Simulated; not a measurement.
Reaction (redistribution): `O[SiH](Cl)[SiH](Cl)Cl` + `C=C[SiH](O)I` → `C=C[Si@H](O)[Si@@H](O)Cl` + `Cl[SiH](Cl)I`

Computed with an electronic-structure code on PBE0-D4/def2-TZVP structures; ΔE is electronic, products minus reactants. CBS: MP2 limit from def2 TZ/QZ plus the TZ coupled-cluster correction, frozen cores. DFT in def2-TZVPP. B3LYP here is the variant with VWN-RPA as its local correlation; programs differ in this. Elements past krypton have def2 core potentials. For I outer-core shells are correlated without core-valence functions, which leaves a few kJ/mol of doubt a bond. One conformer a species, not always the lowest.

| level | ΔE (eV) |
| --- | --- |
| PBE0-D4 | 0.24 |
| PBE | 0.23 |
| B3LYP | 0.24 |
| MP2/def2-TZVPP | 0.24 |
| SCS-MP2/def2-TZVPP | 0.23 |
| CCSD/def2-TZVPP | 0.23 |
| HF/def2-QZVPP | 0.28 |
| MP2/def2-QZVPP | 0.24 |

(1) What does CCSD(T)/CBS give? (Estimate.)

Largest T1 diagnostic among the species: 0.012.

Answers

(1) The program gave: +0.23 eV. The listed levels differ from it by 0.01, 0.00, 0.01, 0.01, 0.00, 0.00, 0.05, 0.01 eV.

In def2-TZVPP, CCSD(T) changes the Hartree–Fock value by −0.05 eV (the triples alone add −0.00 eV) and MP2 changes it by −0.04 eV.

CCSD(T)/CBS has its own doubt, a few kJ/mol and more with outer-core shells, so smaller differences from it don't rank the levels.

Wall-clock times of runs on species here (5 to 14 atoms): PBE0-D4/def2-TZVPP single point (4 runs), 1.9 to 4.3 s each on 2 to 4 threads, plus one NVIDIA H100 GPU for 2 of the runs; PBE0-D4/def2-TZVP vibrational analysis (2 runs), 73 s to 2.5 min each on 2 to 4 threads. They ran on AMD EPYC 7R13 or Arm Neoverse V2 (where recorded). Some hosts and some GPUs were shared, and the program was a development build.
